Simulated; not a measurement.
Reactions of `[NH2][Cr](=[O])(=[O])[Cl]`.

Gas-phase electronic energies from the program, PBE0-D4/def2-TZVP geometries. CCSD(T)/CBS is the MP2 limit (def2-TZVPP, def2-QZVPP) plus CCSD(T) − MP2 in def2-TZVPP, frozen cores. This one scheme is used for every species. Elements past krypton have def2 core potentials. For Cr, Y outer-core shells are correlated without core-valence functions, which leaves a few kJ/mol of doubt a bond. Scalar relativity is left out up to krypton. One conformer a species, not always the lowest.

(1) Order these by ΔE at CCSD(T)/CBS, lowest first. (An estimate is asked.)
A. `[NH2][Cr](=[O])(=[O])[Cl]` + `NCCCF` → `[NH2][Cr]([NH2])(=[O])=[O]` + `FCCCCl`
B. `[NH2][Cr](=[O])(=[O])[Cl]` + NH₃ → `[NH2][Cr]([NH2])(=[O])=[O]` + HCl
C. `[NH2][Cr](=[O])(=[O])[Cl]` + HCl → `[O]=[Cr](=[O])([Cl])[Cl]` + NH₃
D. `[NH2][Cr](=[O])(=[O])[Cl]` + `[F][Y]([F])[Cl]` → `[O]=[Cr](=[O])([Cl])[Cl]` + `[NH2][Y]([F])[F]`

Largest T1 diagnostic: 0.035, for `[NH2][Cr]([NH2])(=[O])=[O]`, so its coupled-cluster energy is less sure.

Answers

(1) C (-24.5 kJ/mol), A (+42.2 kJ/mol), B (+65.7 kJ/mol), D (+107.4 kJ/mol).

Wall times of runs on species here: CCSD(T)/def2-TZVPP single point (9 runs), 0.25 s to 7.7 min each. They ran on 2 to 4 threads of various AMD EPYC, Arm Neoverse and Intel Xeon processors (where recorded), plus one NVIDIA H100 GPU for one of the runs. Some shared hosts and GPUs; development build.
